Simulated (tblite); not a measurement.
Species: C4H6FO2S (doublet state).
Z-matrix (Å and degrees, GFN2-xTB geometry), rows numbered from 1:
```
C 
O   1  1.4103
C   2  1.3299  1  116.77
C   3  1.3772  2  121.41  1   180.00
S   4  1.6831  3  123.11  2    -0.04
O   4  1.3627  3  114.84  2   179.95
C   6  1.3950  4  116.38  3  -179.98
F   7  1.3489  6  106.62  4  -179.93
H   1  1.0940  2  111.07  3   -60.74
H   1  1.0880  2  106.27  3  -179.91
H   1  1.0940  2  111.09  3    60.94
H   3  1.0848  2  119.30  1    -0.01
H   7  1.1014  6  111.58  4   -61.91
H   7  1.1014  6  111.60  4    62.06
```

Computed geometry: GFN2-xTB, gas phase. This method treats the open shell by occupation alone, without spin polarisation.

Take the most abundant isotopes and a rigid rotor. The values belong to one conformer with, in the numbering `[CH3:1][O:2][CH:3][C:4](=[S:5])[O:6][CH2:7][F:8]`, C1–O2–C3–C4 180°, O2–C3–C4–S5 0°, C3–C4–O6–C7 180°, C4–O6–C7–F8 180°.

Q: What are A, B and C (GHz)?

A: Ia = 147.44, Ib = 608.71, Ic = 749.65 u·Å²; 505379 MHz·u·Å²/I gives 3428, 830.2 and 674.2 MHz, that is A = 3.4277, B = 0.8302, C = 0.6742 GHz.

Q: Classify the top.

A: An asymmetric top. Ray's parameter κ = (2B − A − C)/(A − C) = -0.887; −1 is the prolate and +1 the oblate limit.

Q: Is it planar, by Δ = Ic − Ia − Ib?

A: Not planar: Δ = Ic − Ia − Ib = -6.50 u·Å². For a rigid frame Δ = −2 Σ m c², so Σ m c² = 3.25 u·Å² lies off the ab plane, practically all of it from hydrogen. The atom farthest from that plane is 0.91 Å away.

Q: Give the other two planar moments, Paa and Pbb, and the rms extents of the mass along the axes.

A: Paa = Σ m a² = (Ib + Ic − Ia)/2 = 605.46 and Pbb = Σ m b² = (Ia + Ic − Ib)/2 = 144.19 u·Å². With the mass M = 137.01 u, the rms extents √(P/M) along a, b and c are 2.10, 1.03, 0.15 Å.

Q: Estimate the classical rotational partition function at 10 K, 25 K and 200 K.

A: Point group Cs, symmetry number σ = 1; q = (√π/σ)·√((kT/h)³/(ABC)), k/h = 20836.6 MHz/K: 3850 at 10 K, 15200 at 25 K, 344000 at 200 K.

For this open shell read J as N, the rotation without spin; fine and hyperfine splittings come on top. Its GFN2-xTB frequencies are all real (lowest 37 cm⁻¹). Zero-point vibration and centrifugal distortion are left out.

Wall times with 14 atoms in the input: GFN2-xTB geometry optimisation, 0.23 s; GFN2-xTB harmonic vibrations run, 0.44 s. They ran on one thread of Arm Neoverse V1. The times give a sense of scale, and aren't a controlled comparison. The hosts were shared, so the times are rough.
